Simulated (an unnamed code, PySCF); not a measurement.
Reaction 2 R1 → P1, each structure at its B3LYP-D3(BJ)/def2-TZVP stationary point, reached from a drawn start (curvature not checked).
R1, H2O (SMILES O) (charge 0, multiplicity 1):
```xyz
3

O      0.0000     0.0000     0.3896
H      0.0000     0.7650    -0.1949
H      0.0000    -0.7650    -0.1949
```
P1, H4O2 (SMILES O.O) (charge 0, multiplicity 1, Z-matrix in Å and degrees):
```
O
H 1 0.9636
H 1 0.9636 2 105.72
H 1 1.9312 2 109.22 3 -117.41
O 4 0.9707 1 172.63 2 57.59
H 5 0.9617 4 105.40 1 180.00
```

P less R. No zero-point or thermal terms. One arrangement of each flexible species, with no search for the lowest. No counterpoise correction.

Cores are frozen in the correlated methods. CBS(a, b) extrapolates the correlation energy as X⁻³ and adds the Hartree–Fock energy of set b.

The values were computed with the unnamed code (Gaussian basis) for Hartree–Fock, density functionals and correlated methods; PySCF for the D3/D4 terms. All values are computed, each at the level named.

PBE/def2-TZVPPD gives -5.07 kcal/mol for the reaction energy.

**Question.** How do the other levels lie against it? Give each less PBE: PBE-D3(BJ)/def2-TZVPPD, r2SCAN/def2-TZVPPD, B3LYP/def2-TZVPPD, wB97M-V/def2-TZVPPD, B2PLYP/def2-TZVPPD, MP2/CBS(aug-cc-pVTZ, aug-cc-pVQZ), MP2/CBS(aug-cc-pVTZ, aug-cc-pVQZ) + ΔCCSD(T)/aug-cc-pVTZ.

**Answer.** PBE-D3(BJ)/def2-TZVPPD -0.42; r2SCAN/def2-TZVPPD -0.10; B3LYP/def2-TZVPPD 0.53; wB97M-V/def2-TZVPPD 0.08; B2PLYP/def2-TZVPPD 0.28; MP2/CBS(aug-cc-pVTZ, aug-cc-pVQZ) 0.03; MP2/CBS(aug-cc-pVTZ, aug-cc-pVQZ) + ΔCCSD(T)/aug-cc-pVTZ 0.00 kcal/mol. 4 of 7 lie above PBE; the widest gap is to B3LYP/def2-TZVPPD.

The unnamed code is a first-principles code.
